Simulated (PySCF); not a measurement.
**Predicted spectroscopic data**

PySCF calculation with PBE0/pcSseg-1 with gauge-including orbitals, PBE0-D3(BJ)/def2-SVP structure and spin–spin couplings from B3LYP/pcJ-1 (spin–dipole term left out of most H,H and C,H couplings); isolated molecule, single conformer, one averaged value for each set of equivalent atoms, relativity neglected.

Scale: TMS for ¹H (31.27 ppm), ¹³C (184.41 ppm) (reference shieldings calculated alike). Multiplet labels drop J under 1 Hz and among equivalent protons, and merge close values. Unscaled 3J(H,H) run several per cent high. Where no couplings were computed, multiplicities follow the n + 1 count of equivalent neighbours, and m marks all less simple cases (inequivalent or close neighbours, rings, F or P nearby). Shifts are as computed. Against solution values, carbons near 30 ppm lie about +2 ppm off and those near 130 ppm about +4 ppm. Of 246 compounds with measured shifts, 49 miss one by over three times the rms of a fit or turn the order of signals round; such compounds aren't used in these exercises. OH and NH positions are gas-phase values without hydrogen bonding to other molecules.

Compound 1 (C6H6). ¹H NMR (500 MHz, computed): δ 7.47 (s, 6H). ¹³C{¹H} NMR (computed): δ 134.0 (CH). Structure: SMILES c1ccccc1.

Compound 2 (C5H5NO). ¹H NMR (500 MHz, computed): δ 8.33 (m, 1H), 8.13 (m, 1H), 7.24 (m, 1H), 7.16 (m, 1H), 3.85 (br s, 1H). ¹³C{¹H} NMR (computed): δ 157.3 (C), 147.0 (CH), 139.6 (CH), 129.3 (CH), 125.5 (CH). Structure: `InChI=1S/C5H5NO/c7-5-2-1-3-6-4-5/h1-4,7H`.

Wall-clock times with 12 atoms in the input: PBE0/pcSseg-1 NMR shielding (2 runs), 10 to 14 s each; B3LYP/pcJ-1 indirect spin-spin coupling, 22 s. They ran on one thread (processor not recorded). The times give a sense of scale, and aren't a controlled comparison.
